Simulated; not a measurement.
Mt+, 108 electrons, occupied as [Rn] 5f14 6d7 7s1 (not the ground configuration). Calculated with a radial shooting solver on a logarithmic mesh with Libxc functionals: Dirac Kohn-Sham, BLYP, spin-unpolarised, spherical densities, finite nucleus; open shells are shared between the two j in proportion to 2j + 1; Fermi nuclear charge, rms radius 6.02 fm (estimated from 0.836 A^(1/3) + 0.57 fm).

Normalised radial functions P(r) = r R(r) (large component), r in bohr:

r,7s1/2,6d5/2
0.00218,0.0618,0.0001
0.002979,0.0648,0.0002
0.004069,0.0632,0.0006
0.005559,0.0544,0.0013
0.007595,0.0356,0.0031
0.01038,0.0053,0.0069
0.01406,-0.0333,0.0145
0.01921,-0.0727,0.0299
0.02625,-0.0923,0.0573
0.03585,-0.0673,0.0998
0.04898,0.0115,0.1513
0.06692,0.1044,0.1846
0.09142,0.1175,0.1482
0.1239,-0.0056,0.0088
0.1693,-0.1602,-0.1841
0.2312,-0.1058,-0.2406
0.3159,0.1527,-0.0175
0.4316,0.2155,0.3065
0.5896,-0.1094,0.3244
0.8055,-0.3653,-0.0790
1.092,-0.1332,-0.5568
1.491,0.3899,-0.7882
2.038,0.7136,-0.7035
2.784,0.6477,-0.4588
3.803,0.3680,-0.2208
5.195,0.1282,-0.0732
7.097,0.0242,-0.0145

7s1/2: eigenvalue -15.635 eV, 6 radial nodes at r = 0.0109, 0.0472, 0.123, 0.265, 0.542, 1.19 bohr, <r> = 2.58 bohr, 90 % of the charge inside 3.74 bohr. 6d5/2: eigenvalue -13.105 eV, 3 radial nodes at r = 0.126, 0.321, 0.768 bohr, <r> = 1.98 bohr, 90 % of the charge inside 3.04 bohr.

The run behind this took 0.16 s of wall time on one thread (processor not recorded).
